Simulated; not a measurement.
Program: an electronic-structure code. Geometries: PBE0-D4/def2-TZVP. ΔE: electronic, gas phase. CCSD(T)/CBS is the MP2 limit (def2-TZVPP, def2-QZVPP) plus CCSD(T) − MP2 in def2-TZVPP, frozen cores. This one scheme is used for every species. Functionals use def2-TZVPP. B3LYP here is the variant with VWN-RPA as its local correlation; programs differ in this. For Se outer-core shells are correlated without core-valence functions, which leaves a few kJ/mol of doubt a bond. Scalar relativity is left out up to krypton. One conformer a species, not always the lowest.

Reaction (substitution at a C–O bond): `OC(O)(F)[SiH3]` + H₂Se → `OC(F)([SiH3])[SeH]` + H₂O

| level | ΔE (kJ/mol) | difference from CCSD(T)/CBS |
| --- | --- | --- |
| PBE-D4 | 11.7 | 1.7 |
| r2SCAN-D4 | 20.2 | 10.2 |
| PBE0-D4 | 17.9 | 7.9 |
| B3LYP-D4 | 16.7 | 6.7 |
| ωB97X-V | 25.0 | 15.0 |
| ωB97M-V | 21.9 | 11.9 |
| B2PLYP | 20.5 | 10.5 |
| PBE | 16.9 | 6.9 |
| r2SCAN | 21.3 | 11.3 |
| PBE0 | 22.6 | 12.6 |
| HF/def2-TZVPP | 46.8 | 36.8 |
| MP2/def2-TZVPP | 8.5 | -1.5 |
| SCS-MP2/def2-TZVPP | 14.3 | 4.3 |
| CCSD/def2-TZVPP | 22.1 | 12.1 |
| CCSD(T)/def2-TZVPP | 17.7 | 7.7 |
| HF/CBS(def2) | 45.8 | 35.8 |
| CCSD(T)/CBS | 10.0 | 0 |

Largest T1 diagnostic among the species: 0.013.

In def2-TZVPP, CCSD(T) changes the Hartree–Fock value by −29.1 kJ/mol (the triples alone add −4.4 kJ/mol) and MP2 changes it by −38.3 kJ/mol. The D4 term adds −8.8 kJ/mol with B3LYP and −4.6 kJ/mol with PBE0; it sums over pairs of atoms, weighted by their polarisabilities, and B3LYP, whose exchange is more repulsive, gets the larger term. From PBE to PBE0 (25 % exact exchange), in def2-TZVPP and without D4, ΔE moves by +5.7 kJ/mol.

CCSD(T)/CBS has its own doubt, a few kJ/mol and more with outer-core shells, so smaller differences from it don't rank the levels.

Wall times of runs on species here (3 to 10 atoms): PBE-D4/def2-TZVPP single point (4 runs), 0.25 to 3.2 s each; B3LYP-D4/def2-TZVPP single point (4 runs), 0.25 to 6.5 s each; r2SCAN-D4/def2-TZVPP single point (4 runs), 0.45 to 4.3 s each; PBE0-D4/def2-TZVP vibrational analysis (3 runs), 0.8 s to 2.7 min each; PBE0-D4/def2-TZVP relaxation (4 runs), 0.8 to 42 s each; CCSD(T)/def2-TZVPP single point (4 runs), 0.3 s to 3.1 min each. They ran on 2 to 4 threads of various AMD EPYC and Arm Neoverse processors (where recorded). Some hosts were shared with other jobs. The program was a development build.
